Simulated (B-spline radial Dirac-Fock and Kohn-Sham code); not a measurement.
Characteristic X-ray lines: Lr⁶⁵⁺

System: lawrencium as Lr⁶⁵⁺, [Kr] 4d2.

Calculated with a radial atomic solver, using Dirac-Fock (average of configuration) total-energy differences with a finite nucleus, the Breit interaction including its frequency dependence, and self-energy and vacuum-polarisation corrections. A line energy is the difference of two single-hole energies; the list is a selection of electric-dipole transitions between resolved j subshells. Electron correlation is not included.

```
 line  energy (keV)  wavelength (Å)
 Kβ2'       152.207        0.081458
Kβ2''       151.643        0.081761
  Kβ1       147.308        0.084167
  Kβ3       145.639        0.085131
  Kα1       130.624        0.094917
  Kα2       123.867         0.10009
  Lγ3        29.320         0.42286
  Lγ2        28.756         0.43115
  Lγ5        27.566         0.44976
  Lβ3        24.422         0.50768
  Lβ1        24.087         0.51473
  Lβ4        22.753         0.54492
   Lη        21.336         0.58110
  Lβ6        20.810         0.59580
  Lα1        17.643         0.70274
  Lα2        17.330         0.71542
   Lℓ        14.579         0.85040
M1-N3        7.0030          1.7704
M1-N2        6.4394          1.9254
M2-N1        5.7944          2.1397
```
